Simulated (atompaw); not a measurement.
PBEsol PAW (atompaw) dataset for mendelevium, scalar-relativistic all-electron reference.

atompaw 4.2.0.5 was run on this input:

```
Md 101
GGA-PBESOL scalarrelativistic loggrid 2001 logderivrange -7 5 301
7 7 6 5 0 0
7 0 1.5
7 1 0.5
6 2 1
5 3 12
0 0 0
c
c
c
c
c
v
v
c
c
c
c
v
v
c
c
c
v
c
c
2
3.00 2.50 2.65 2.25
n
n
y
1.7
n
modrrkj vanderbiltortho gaussian
bessel
2.30
3.00
2.20
3.00
3.00
3.00
PWSCFOUT
UPFDX 0.0125d0 UPFXMIN -7.d0 UPFZMESH 101.d0
END
```

Command:

```bash
atompaw < Md.input > Md.log
```

The program printed (summary file):

```
Completed calculations for Md (AE)

 Exchange-correlation type: GGA, Perdew-Burke-Ernzerhof modified (PBEsol)

 Radial integration grid is logarithmic
 r0 =   6.9117477E-05 h =   6.9808652E-03   n =      2001 rmax =   8.0000000E+01

 Scalar relativistic calculation

 AEatom converged in  32 iterations
   nz     = 101.00
   delta  =       6.021161809720E-14

 All Electron Orbital energies:
  n  l      occupancy      energy
  1  0      2.0000000E+00 -1.0778826E+04
  2  0      2.0000000E+00 -2.0916735E+03
  3  0      2.0000000E+00 -5.4351121E+02
  4  0      2.0000000E+00 -1.4591226E+02
  5  0      2.0000000E+00 -3.3992447E+01
  6  0      2.0000000E+00 -4.9593357E+00
  7  0      1.5000000E+00 -4.0954048E-01
  2  1      6.0000000E+00 -1.6682992E+03
  3  1      6.0000000E+00 -4.2862384E+02
  4  1      6.0000000E+00 -1.0860217E+02
  5  1      6.0000000E+00 -2.1985871E+01
  6  1      6.0000000E+00 -2.1811873E+00
  7  1      5.0000000E-01 -1.0864940E-01
  3  2      1.0000000E+01 -3.4416110E+02
  4  2      1.0000000E+01 -7.6424625E+01
  5  2      1.0000000E+01 -1.0898722E+01
  6  2      1.0000000E+00 -1.6060889E-01
  4  3      1.4000000E+01 -4.4083994E+01
  5  3      1.2000000E+01 -8.3113021E-01

 Total energy
   Total                    :   -71290.85883232526248

 ---
 Completed calculations for Md (SC)

 Exchange-correlation type: GGA, Perdew-Burke-Ernzerhof modified (PBEsol)

 Radial integration grid is logarithmic
 r0 =   6.9117477E-05 h =   6.9808652E-03   n =      2001 rmax =   8.0000000E+01

 Scalar relativistic calculation

 SCatom converged in   4 iterations
   nz     = 101.00
   delta  =       3.868827644943E-14

 Valence Electron Orbital energies:
  n  l      occupancy      energy
   6  0      2.0000000E+00 -4.9593357E+00
   7  0      1.5000000E+00 -4.0954048E-01
   6  1      6.0000000E+00 -2.1811873E+00
   7  1      5.0000000E-01 -1.0864941E-01
   6  2      1.0000000E+00 -1.6060889E-01

 Total energy
   Total                    :   -71290.85883232652850
   Valence                  :    -1167.67437233746432

 PAW parameters:
       lmax =            2
         rc =    3.0071652686325350
        irc =         1531
   rc_shape =    2.5080129693182291
    rc_vloc =    2.6520666726693638
    rc_core =    2.2586669033305733
   Vloc: truncated form - Vps(r)=A.sin(qr)/r for r<rc
   Projector type: modified RKKJ projectors + Vanderbilt ortho.
   Gaussian compensation charge shape with gausstol =   1.0000E-04

 Number of basis functions     6
 No.   n  nodes  l      Energy         Cp coeff         Occ
  1    6    5    0   -0.4959336E+01  0.6300882E+00  0.2000000E+01
  2    7    6    0   -0.4095405E+00  0.1990699E+02  0.1500000E+01
  3    6    4    1   -0.2181187E+01 -0.2893248E+01  0.6000000E+01
  4    7    5    1   -0.1086494E+00 -0.1789327E+03  0.5000000E+00
  5    6    3    2   -0.1606089E+00  0.1783293E+02  0.1000000E+01
  6  999    4    2    0.1700000E+01  0.4481934E+01  0.0000000E+00

 Eigenvalues of overlap operator (in the basis of projectors):
    1        9.83292537E-01
    2        1.23855252E+00
    3        2.05643278E+00
    4        3.71050514E+00
    5        6.48419236E+00
    6        4.05820226E+02

 Orbital leakage outside PAW augmentation regions
   orb  is_core?  %out_of_sphere
   1 0    T           0.00
   2 0    T           0.00
   3 0    T           0.00
   4 0    T           0.00
   5 0    T           0.00
   6 0    F           0.07
   7 0    F          62.27
   2 1    T           0.00
   3 1    T           0.00
   4 1    T          -0.00
   5 1    T           0.00
   6 1    F           1.47
   7 1    F          92.83
   3 2    T          -0.00
   4 2    T          -0.00
   5 2    T           0.00
   6 2    F          43.23
   4 3    T           0.00
   5 3    T           0.51

 Summary of PAW energies
   Total valence energy     :  -1167.67434946253638
   Smooth energy            :     69.32038400189741
   One center               :  -1236.99473346443369
   Smooth kinetic           :     18.54982218615990
   Vloc energy              :     30.12358049608006
   Smooth exch-corr         :    -11.77666610276959
   One-center xc            :  -1094.16980666599716
```

The run took about 10 s on one core of a shared server CPU.
